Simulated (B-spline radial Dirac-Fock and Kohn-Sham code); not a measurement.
Binding energies of Db at several levels of theory

System: the free dubnium atom, configuration [Rn] 5f14 6d4 7s1 (an excited configuration).

The density-functional columns are spherical, spin-unpolarised Dirac-Kohn-Sham results without Breit or QED terms: −ε is minus the orbital energy of the initial state and ΔSCF the difference of two total energies. The reference in the last column comes from Dirac-Fock energy differences between relaxed states, corrected for Breit and QED terms. All numbers are from a radial atomic solver, in eV; a selection of levels is shown. The Kohn-Sham columns are given as differences from the reference. For the 1s level of heavy atoms much of the gap between ΔSCF and the reference is the Breit and QED part, -1185.9 eV here; for other levels the error of the functional can be larger.

```
level  LDA −ε − DF  LDA ΔSCF − DF  Dirac-Fock
    K       +231.6        +1204.4    160728.8
   L1       -175.1          +13.6     31889.1
   L2        -67.7         +187.8     30870.6
   L3       -155.5          +20.6     23394.9
   M1       -129.4          -75.1      8460.2
   M2        -96.4          -36.1      7991.5
   M3       -104.2          -56.7      6197.9
   M4        -77.6          -18.8      5484.6
   M5        -82.5          -27.6      5157.7
   N1        -77.9          -56.2      2359.8
   N2        -64.5          -42.4      2138.6
   N3        -63.0          -44.4      1637.3
   N4        -46.7          -27.5      1294.1
   N5        -46.4          -28.0      1207.9
   N6        -24.3           -4.2       754.9
   N7        -24.9           -5.2       730.9
   O1        -31.2          -21.2       577.5
   O2        -24.9          -15.1       482.1
   O3        -27.8          -19.2       349.1
   O4        -17.8           -9.6       208.8
   O5        -17.8           -9.9       189.0
   O6         -4.0           +2.7       28.10
   O7         -4.1           +2.4       24.84
   P2         -5.4            0.0       59.53
   P3         -4.6           +0.1       36.13
 P4,5         -1.7           +1.8        4.47
   Q1         -1.2           +1.8        7.55
```

Values without a named source are computed, but for edge energies of neutral atoms, which are taken from tables.
